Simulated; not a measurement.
Values are calculated unless marked as measured or tabulated.
Spin polarisation of the 4d7 shell in neutral ruthenium. Start: [Kr] 4d(up 3.5, down 3.5) 5s(up 0.5, down 0.5); electrons of 4d are moved from spin down to spin up, other shells keep equal spins. Level of theory: scalar-relativistic Kohn-Sham, r2SCAN, spin-polarised, spherical densities, finite nucleus; meta-GGA in the generalised Kohn-Sham scheme; Fermi nuclear charge, rms radius of each element as measured or else 0.836 A^(1/3) + 0.57 fm (a radial shooting solver on a logarithmic mesh with Libxc functionals). Estimate the energy gained and the exchange splitting at a moment of 3 Bohr magnetons.

Answer. At moment 3 the spin-polarisation energy is -1.892 eV and the 4d exchange splitting 2.528 eV, that is 0.843 eV per Bohr magneton; E = -I m^2/4 would give I = 0.841 eV.

Run times: two timed runs behind this took 0.19 s of wall time each, on one thread (processor not recorded).
